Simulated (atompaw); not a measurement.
**copper (Cu): PAW (atompaw) pseudisation with PBEsol, scalar-relativistic reference atom.**

- Element: copper
- Generator: atompaw 4.2.0.5
- Type: PAW
- Functional: PBEsol
- Relativity: scalar-relativistic
- Frozen core: [Ne]
- Valence charge: 19
- Reference configuration: 3s2 3p6 3d9 4s0 4p0 (charge +2)
- Partial waves: 3s (bound): rc 0.75 bohr; 4s (bound, empty): rc 1.45 bohr; 3p (bound): rc 1.00 bohr; 4p (bound, empty): rc 1.45 bohr; 3d (bound): rc 1.45 bohr; 3d channel at -1.45 Ry: rc 1.45 bohr
- Local potential: troulliermartins scheme with l = 3 at 0 Ry, radius 1.15 bohr
- Core correction: smooth core density matched at 0.90 bohr
- Augmentation charge: sinc compensation charge, radius 1.20 bohr; PAW radius 1.45 bohr; waves and projectors: custom polynom2 7 10 vanderbiltortho

All-electron outer shells of the reference configuration (PBEsol, scalar-relativistic, ld1.x):

```json
{"shell": "2p", "level (eV)": "-942.08", "outermost node (bohr)": "–", "outermost maximum (bohr)": "0.16"}
{"shell": "3s", "level (eV)": "-139.94", "outermost node (bohr)": "0.29", "outermost maximum (bohr)": "0.61"}
{"shell": "3p", "level (eV)": "-97.43", "outermost node (bohr)": "0.26", "outermost maximum (bohr)": "0.62"}
{"shell": "3d", "level (eV)": "-29.60", "outermost node (bohr)": "–", "outermost maximum (bohr)": "0.60"}
{"shell": "4s", "level (eV)": "-22.15", "outermost node (bohr)": "0.88", "outermost maximum (bohr)": "1.95"}
{"shell": "4p", "level (eV)": "-15.13", "outermost node (bohr)": "0.95", "outermost maximum (bohr)": "2.36"}
```

What the tests gave:

```
Lowest eigenvalue of the overlap operator                : 0.53 (s channel)
Overlap eigenvalues printed by atompaw (projector basis) : 0.292, 0.51, 1.28, 96, 1.06e+04, 5.46e+06
Share of each valence orbital outside the PAW sphere     : 3s 1 %, 4s 87 %, 3p 3 %, 4p 94 %, 3d 14 %
```

A Bessel basis up to 400 Ry misses an occupied level by 0.04 Ry, so cutoffs and ghosts were not judged.

Generation and tests took about 3.6 s on one core of a shared server CPU.
